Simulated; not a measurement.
Isolated molecules relaxed with PBE0-D4/def2-TZVP; ΔE leaves out vibrations. CCSD(T)/CBS adds triple-zeta CCSD(T) − MP2 to the extrapolated MP2 energy (def2 sets, frozen cores). This one scheme is used for every species. Functionals use def2-TZVPP. One conformer a species, not always the lowest.

`[CH3][Al]([SiH3])[Cl]` + NH₃ → `[CH3][Al]([NH2])[Cl]` + SiH₄  (cleavage of the Al–Si bond)

| level | ΔE (eV) |
| --- | --- |
| r2SCAN-D4 | -0.94 |
| ωB97X-V | -0.95 |
| PBE | -0.77 |
| LC-ωPBE | -0.93 |
| MP2/def2-TZVPP | -1.05 |
| SCS-MP2/def2-TZVPP | -1.07 |
| CCSD(T)/def2-TZVPP | -0.96 |
| CCSD/CBS(def2) | -0.97 |

Question: What does CCSD(T)/CBS give? (An estimate is asked.)

Answer: Computed: -0.95 eV. The listed levels differ from it by 0.01, 0.00, 0.18, 0.02, -0.10, -0.12, -0.01, -0.02 eV.

Largest T1 diagnostic among the species: 0.011.

In def2-TZVPP, CCSD(T) changes the Hartree–Fock value by +0.14 eV (the triples alone add +0.02 eV) and MP2 changes it by +0.05 eV. At CCSD(T), def2-SVP lies −0.05 eV from the extrapolated value and def2-TZVPP −0.01 eV. From PBE to PBE0 (25 % exact exchange), in def2-TZVPP and without D4, ΔE moves by −0.05 eV.

CCSD(T)/CBS has its own doubt, a few kJ/mol and more with outer-core shells, so smaller differences from it don't rank the levels.

Wall times of runs on species here (4 to 10 atoms): LC-wPBE/def2-TZVPP single point, 0.75 s; PBE0-D4/def2-TZVPP single point (4 runs), 0.45 to 3.6 s each; PBE0-D4/def2-TZVP relaxation (4 runs), 2 to 50 s each; PBE0-D4/def2-TZVP vibrational analysis (4 runs), 7.5 s to 2.3 min each. They ran on 2 threads of AMD EPYC 7R13 (where recorded). Some hosts were shared with other jobs. The program was a development build.
